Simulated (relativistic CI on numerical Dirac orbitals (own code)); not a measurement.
Energy levels of Mt⁵⁸⁺

Computed by Dirac-Coulomb-Breit CI, separate exchange-only KLI orbitals for each configuration, model QED (radiative potential, 1s self-energy scaled to tabulated hydrogen-like ionisation energies), unscaled Slater integrals (own radial code, finite nucleus).

Configurations in the expansion (outside the closed core [Ar] 3d10 4p6 4d10): 4s2 4f5, 4s2 4f4 5s, 4s2 4f4 5p, 4s2 4f3 5s2, 4s 4f6, 4s2 4f3 5s 5p, 4s2 4f3 5p2, 4s2 4f4 6s. Levels of other configurations are missing.

| No. | Configuration | Term | J | E (cm⁻¹) | % | Next component (%) | Landé g | Lifetime (s) |
| --- | --- | --- | --- | --- | --- | --- | --- | --- |
| 41 | 4s2 4f5 | 2F° | 7/2 | 670330 | 25 | 23 4F° | 1.132 | 3.19e-06 |
| 42 | 4s2 4f5 | 4G° | 5/2 | 678978 | 42 | 20 6P° | 1.056 | 1.50e-06 |
| 43 | 4s2 4f5 | 2H° | 11/2 | 679801 | 34 | 23 2I° | 0.978 | 3.36e-06 |
| 44 | 4s2 4f5 | 4H° | 7/2 | 689540 | 35 | 30 2G° | 0.872 | 5.45e-06 |
| 45 | 4s2 4f5 | 2D° | 3/2 | 690035 | 30 | 18 4F° | 1.229 | 2.93e-06 |
| 46 | 4s2 4f5 | 2H° | 11/2 | 697081 | 38 | 24 4H° | 1.056 | 4.19e-06 |
| 47 | 4s2 4f5 | 2G° | 9/2 | 701796 | 28 | 21 4F° | 1.030 | 1.07e-05 |
| 48 | 4s2 4f5 | 2F° | 7/2 | 703896 | 25 | 25 4G° | 1.111 | 2.22e-06 |
| 49 | 4s2 4f5 | 2I° | 13/2 | 703997 | 29 | 25 2K° | 1.040 | 4.74e-06 |
| 50 | 4s2 4f5 | 2D° | 5/2 | 704247 | 36 | 26 4F° | 1.199 | 5.01e-06 |
| 51 | 4s2 4f5 | 4P° | 1/2 | 740197 | 47 | 37 4D° | 1.348 | 1.39e-06 |
| 52 | 4s2 4f5 | 4F° | 3/2 | 746780 | 31 | 28 4D° | 1.044 | 1.21e-06 |
| 53 | 4s2 4f5 | 4I° | 9/2 | 753139 | 23 | 18 2H° | 1.001 | 1.57e-06 |
| 54 | 4s2 4f5 | 6P° | 7/2 | 758611 | 34 | 21 2G° | 1.225 | 2.54e-06 |
| 55 | 4s2 4f5 | 4I° | 13/2 | 760834 | 29 | 20 2I° | 1.084 | 2.67e-06 |
| 56 | 4s2 4f5 | 2L° | 17/2 | 776152 | 40 | 35 4K° | 1.062 | 2.20e-05 |
| 57 | 4s2 4f5 | 2H° | 11/2 | 783051 | 30 | 23 2I° | 1.083 | 7.67e-06 |
| 58 | 4s2 4f5 | 2H° | 9/2 | 795651 | 33 | 24 2G° | 0.995 | 9.09e-06 |
| 59 | 4s2 4f5 | 2K° | 15/2 | 811305 | 32 | 26 4I° | 1.086 | 1.36e-05 |
| 60 | 4s2 4f5 | 2I° | 13/2 | 824286 | 42 | 28 2K° | 1.051 | 1.11e-05 |
| 61 | 4s2 4f5 | 2H° | 11/2 | 826571 | 35 | 25 4H° | 1.097 | 7.79e-06 |
| 62 | 4s2 4f5 | 2F° | 7/2 | 830385 | 37 | 24 4F° | 1.118 | 5.49e-06 |
| 63 | 4s2 4f5 | 4D° | 5/2 | 830484 | 34 | 19 2F° | 1.168 | 3.13e-06 |
| 64 | 4s2 4f5 | 4F° | 9/2 | 831590 | 28 | 23 4G° | 1.129 | 3.92e-06 |
| 65 | 4s2 4f5 | 4F° | 5/2 | 844090 | 34 | 22 2F° | 1.009 | 2.73e-06 |
| 66 | 4s2 4f5 | 6H° | 15/2 | 851335 | 34 | 23 4M° | 1.081 | 9.64e-07 |
| 67 | 4s2 4f5 | 4I° | 11/2 | 852225 | 33 | 31 6H° | 1.063 | 6.98e-07 |
| 68 | 4s2 4f5 | 2P° | 3/2 | 856545 | 30 | 25 4D° | 1.262 | 6.78e-06 |
| 69 | 4s2 4f5 | 6H° | 13/2 | 861530 | 36 | 21 2K° | 1.062 | 9.49e-07 |
| 70 | 4s2 4f5 | 6F° | 7/2 | 874541 | 27 | 23 4H° | 1.039 | 6.75e-07 |
| 71 | 4s2 4f5 | 4F° | 5/2 | 875832 | 35 | 29 4G° | 0.916 | 7.04e-07 |
| 72 | 4s2 4f5 | 4D° | 1/2 | 878371 | 43 | 39 2P° | 0.702 | 1.19e-05 |
| 73 | 4s2 4f5 | 4K° | 17/2 | 879688 | 42 | 35 4M° | 1.064 | 1.40e-06 |
| 74 | 4s2 4f5 | 4M° | 19/2 | 882024 | 63 | 23 2M° | 1.040 | 1.66e-06 |
| 75 | 4s2 4f5 | 4G° | 9/2 | 882458 | 23 | 19 2G° | 1.130 | 8.46e-07 |
| 76 | 4s2 4f5 | 2F° | 7/2 | 891787 | 30 | 29 2G° | 1.029 | 5.85e-06 |
| 77 | 4s2 4f5 | 4D° | 3/2 | 895947 | 36 | 27 6F° | 1.093 | 7.65e-07 |
| 78 | 4s2 4f5 | 4M° | 21/2 | 897854 | 51 | 47 2O° | 1.044 | 2.19e-06 |
| 79 | 4s2 4f5 | 4K° | 15/2 | 901479 | 53 | 21 4L° | 1.043 | 1.53e-06 |
| 80 | 4s2 4f5 | 4L° | 19/2 | 903742 | 49 | 34 2N° | 1.061 | 1.86e-06 |
| 81 | 4s2 4f5 | 4I° | 9/2 | 904162 | 27 | 24 4G° | 1.045 | 9.99e-07 |
| 82 | 4s2 4f5 | 2H° | 9/2 | 909362 | 38 | 28 2G° | 1.029 | 8.30e-06 |
| 83 | 4s2 4f5 | 4P° | 1/2 | 909659 | 66 | 21 4D° | 1.699 | 9.52e-07 |
| 84 | 4s2 4f5 | 6F° | 11/2 | 918112 | 28 | 17 4I° | 1.160 | 1.21e-06 |
| 85 | 4s2 4f5 | 2M° | 17/2 | 920135 | 41 | 36 2L° | 1.010 | 2.63e-06 |
| 86 | 4s2 4f5 | 4H° | 13/2 | 923669 | 38 | 36 2K° | 1.060 | 1.36e-06 |
| 87 | 4s2 4f5 | 4K° | 11/2 | 928703 | 23 | 20 4H° | 1.033 | 1.17e-06 |
| 88 | 4s2 4f5 | 4G° | 5/2 | 928988 | 22 | 19 2F° | 0.996 | 8.31e-07 |
| 89 | 4s2 4f5 | 4D° | 7/2 | 932267 | 38 | 32 4F° | 1.250 | 1.48e-06 |
| 90 | 4s2 4f5 | 2O° | 23/2 | 937536 | 100 |  | 1.033 | 6.54e-06 |
| 91 | 4s2 4f5 | 4H° | 7/2 | 941665 | 29 | 18 4G° | 0.958 | 9.02e-07 |
| 92 | 4s2 4f5 | 2H° | 11/2 | 944628 | 37 | 24 4I° | 1.033 | 1.52e-06 |
| 93 | 4s2 4f5 | 2L° | 15/2 | 948787 | 41 | 38 4I° | 1.047 | 1.45e-06 |
| 94 | 4s2 4f5 | 2D° | 3/2 | 949081 | 28 | 28 6P° | 1.434 | 9.12e-07 |
| 95 | 4s2 4f5 | 4F° | 5/2 | 950956 | 25 | 18 4G° | 1.082 | 1.09e-06 |
| 96 | 4s2 4f5 | 4F° | 9/2 | 959774 | 28 | 28 2H° | 1.068 | 1.68e-06 |
| 97 | 4s2 4f5 | 4I° | 13/2 | 963303 | 51 | 22 2I° | 1.070 | 2.15e-06 |
| 98 | 4s2 4f5 | 2D° | 3/2 | 966350 | 37 | 23 4F° | 0.948 | 9.25e-06 |
| 99 | 4s2 4f5 | 4G° | 5/2 | 967634 | 24 | 21 2F° | 1.021 | 1.30e-06 |
| 100 | 4s2 4f5 | 2F° | 7/2 | 968588 | 39 | 20 4G° | 1.062 | 1.82e-06 |
| 101 | 4s2 4f5 | 2L° | 17/2 | 977792 | 86 | 6 4L° | 1.047 | 3.77e-06 |
| 102 | 4s2 4f5 | 4I° | 9/2 | 981418 | 35 | 17 4G° | 0.971 | 1.11e-06 |
| 103 | 4s2 4f5 | 2G° | 7/2 | 982058 | 44 | 21 4F° | 1.004 | 2.45e-06 |
| 104 | 4s2 4f5 | 2H° | 11/2 | 982170 | 38 | 27 2I° | 1.027 | 1.70e-06 |
| 105 | 4s2 4f5 | 4F° | 3/2 | 983759 | 31 | 25 2P° | 0.970 | 1.63e-06 |
| 106 | 4s2 4f5 | 4H° | 13/2 | 985199 | 42 | 25 4K° | 1.091 | 1.88e-06 |
| 107 | 4s2 4f5 | 2F° | 5/2 | 986559 | 28 | 20 2D° | 1.057 | 2.20e-06 |
| 108 | 4s2 4f5 | 2I° | 11/2 | 987142 | 41 | 16 4G° | 1.020 | 1.56e-06 |
| 109 | 4s2 4f5 | 2K° | 15/2 | 1000751 | 53 | 28 4K° | 1.063 | 2.00e-06 |
| 110 | 4s2 4f5 | 4G° | 9/2 | 1006214 | 26 | 25 2H° | 1.036 | 1.59e-06 |

Energies count from the lowest computed level; ° marks odd parity; lifetimes are radiative, by E1, M1, E2, M2 decay to levels of this space only.

The mean weight of the leading LS term, summed over parents, in these 70 levels is 37 %, and that of the leading jj configuration (from the same eigenvectors) 92 %, so jj coupling describes them better and the LS labels are nominal.

At this charge energies of transitions that change n are usually good to better than 1 %, and those within a shell (Δn = 0) to a few per cent.

LS names give the leading component of a level, which can be under half, so a name can repeat, a term be missing and a line seem to break the LS rules.

The run behind this took 0.98 s on one thread (processor not recorded).
